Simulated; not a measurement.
The same isomerisation along the group B, Al, In.

Calculated with an electronic-structure code (gas phase, PBE0-D4/def2-TZVP geometries, no zero-point term in ΔE). CBS: MP2 limit from def2 TZ/QZ plus the TZ coupled-cluster correction, frozen cores. DFT in def2-TZVPP. def2 core potentials past Kr. For I, In outer-core shells are correlated without core-valence functions, which leaves a few kJ/mol of doubt a bond. Each species was taken in one conformer, which may not be the lowest.

```tsv
reaction	CCSD(T)/CBS(def2) (kJ/mol)
`CB(F)I` → `FCBI`	246
`[CH3][Al]([F])[I]` → `F[CH2][AlH][I]`	317
`[CH3][In]([F])[I]` → `F[CH2][InH][I]`	?
```

Fill in the missing values. (Estimate.)

The program gave: `[CH3][In]([F])[I]` → `F[CH2][InH][I]`: +191.6 kJ/mol.

Largest T1 diagnostic: 0.013, for `[CH3][In]([F])[I]`.

Wall-clock times of runs on species here: PBE0-D4/def2-TZVP vibrational analysis (6 runs), 69 s to 2.6 min each. They ran on 2 to 4 threads of Arm Neoverse V2 (where recorded). Some shared hosts; development build.
